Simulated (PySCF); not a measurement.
Input of a run (PBE0-D3(BJ)/def2-SVP geometry optimisation, gas phase (PySCF 2.14.0)), started from GFN2-xTB:
```
{"job": {"xc": "PBE0", "basis": "def2-SVP", "d3": "d3bj", "grid": 1, "kind": "geom"}, "charge": 0, "multiplicity": 1}
C     -2.410076     1.293295    -0.613569
N     -1.518546     0.743153     0.381782
C     -2.027184    -0.492416     0.939185
C     -0.127590     0.643093    -0.050017
C      0.752440     0.506437     1.161117
C      1.863870    -0.207064     1.177935
C      2.359600    -0.946089    -0.038622
C      3.376519    -0.139269    -0.683187
N      4.159167     0.515345    -1.198493
C      1.250651    -1.186123    -1.030242
C      0.146364    -0.461825    -1.037874
H     -2.570911     0.632576    -1.479371
H     -3.377262     1.477243    -0.145984
H     -2.012650     2.242928    -0.969491
H     -2.969721    -0.284834     1.445642
H     -2.205189    -1.270875     0.181958
H     -1.315774    -0.875803     1.668648
H      0.113493     1.604065    -0.532219
H      0.406802     1.030156     2.039396
H      2.481435    -0.276028     2.061397
H      2.825995    -1.896480     0.252704
H      1.421220    -1.970662    -1.753527
H     -0.627404    -0.653839    -1.767091
```

Output (energies in Eh, forces in Eh/bohr):
```
step   0  E = -458.75092247  max force = 0.026337
step   1  E = -458.75473217  max force = 0.002179
step   2  E = -458.75499679  max force = 0.001230
step   3  E = -458.75538273  max force = 0.002906
step   4  E = -458.75553975  max force = 0.004584
step   5  E = -458.75577236  max force = 0.002463
step   6  E = -458.75591297  max force = 0.002362
step   7  E = -458.75599662  max force = 0.001091
step   8  E = -458.75605404  max force = 0.000407
step   9  E = -458.75606135  max force = 0.000283
optimisation converged
```

Q: Summarise the run.

A: The energy falls by 13.5 kJ/mol over 10 energy and gradient evaluations, the largest force component goes from 0.0263 to 2.8e-04 Eh/bohr, and the atoms move by 0.398 Å rms after alignment. The bond that changes most is C7–C8 (sp3 carbon next to a nitrile to nitrile carbon), which lengthens by 0.020 Å. Bonds longer at the end by more than 0.005 Å: 16 of 23; shorter: 2. Among the angles that change most is C8–C7–C10, from 108.2° to 110.6°. Among the dihedrals that turn most is C5–C6–C7–C8, from 98° to 123°. The energy never rose by more than 1e-6 Eh on the way. The first step brought 74 % of the lowering.

Q: What are the final bond lengths?

A: C1–N2 1.439 Å, N2–C3 1.442 Å, N2–C4 1.459 Å, C4–C5 1.500 Å, C5=C6 1.333 Å, C6–C7 1.508 Å, C7–C8 1.469 Å, C8≡N9 1.157 Å, C7–C10 1.507 Å, C10=C11 1.333 Å, C4–C11 1.506 Å, C1–H12 1.113 Å, C1–H13 1.101 Å, C1–H14 1.101 Å, C3–H15 1.101 Å, C3–H16 1.112 Å, C3–H17 1.100 Å, C4–H18 1.108 Å, C5–H19 1.094 Å, C6–H20 1.093 Å, C7–H21 1.109 Å, C10–H22 1.094 Å, C11–H23 1.095 Å. Numbering counts from 1 in the input's order; the species is `C1=C[C@H](C#N)C=C[C@H]1N(C)C`.

The run used 214 basis functions and 80 SCF cycles in all. Rough CPU time on one thread of a shared machine: about 10 min.

No PBE0-D3(BJ)/def2-SVP frequencies stand behind this structure, so it isn't proved a minimum. The numbers are those of one conformer.

Time and hardware: the PBE0-D3(BJ)/def2-SVP geometry optimisation behind this (23 atoms in its input) took 10 min of wall time on one thread (processor not recorded).
